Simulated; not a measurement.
Ideal-gas functions of C2H5NSi, SMILES `C=C1N[SiH2]1` at 400 K and 1 bar, from a frequency run at PBE0-D4/def2-TZVP.

Molar mass 71.15 g/mol, point group C1 (symmetry number 1), electronic degeneracy 1, moments of inertia 30.784, 110.461, 134.786 u Å². Harmonic wavenumbers (cm⁻¹, unscaled): 240, 327, 411, 569, 626, 664, 702, 731, 791, 815, 953, 997, 1073, 1195, 1436, 1746, 2244, 2260, 3151, 3252, 3615.

Use S(trans) = R[1.5 ln M + 2.5 ln T − 1.1517]; rotational temperatures θ = 24.2544 K / I; S(rot) = R[ln(√π/σ · √(T³/θAθBθC)) + 1.5]; for each mode x = 1.438777 ν̃/T, S = R[x/(eˣ − 1) − ln(1 − e⁻ˣ)] and H = RT x/(eˣ − 1); 1 cm⁻¹ = 0.0119627 kJ/mol; R = 8.31446 J/(mol·K).

Task: By hand: the entropy, in J/(mol·K).

Result: Translation 168.2. Rotation: θ = 0.7879, 0.2196, 0.1799 K, giving 106.4. Vibration, mode by mode: 9.79, 7.43, 5.78, 3.67, 3.13, 2.81, 2.52, 2.32, 1.96, 1.83, 1.23, 1.08, 0.87, 0.61, 0.29, 0.11, 0.02, 0.02, 0.00, 0.00, 0.00, in all 45.5. Electronic 0.0. Sum 320.1 J/(mol·K).

Task: By hand: H − E and G − E in kJ/mol, counted from the electronic energy.

Result: Zero-point energy ½ × 27798 × 0.0119627 = 166.3; thermal vibration 11.9; translation, rotation and pV give 4 RT = 13.3. H − E = 191.5 kJ/mol, and G − E = 191.5 − 400 × 320.1/1000 = 63.5 kJ/mol.

Vibration gives 14 % of the entropy. The sum counts one conformer and one mirror image; others add a mixing term.

Wall-clock times of runs on this molecule (9 atoms): PBE0-D4/def2-TZVP relaxation, 34 s; PBE0-D4/def2-TZVP vibrational analysis, 2 min. They ran on 2 threads of Arm Neoverse V1. The hosts were shared, so the times are rough. The program was a development build.
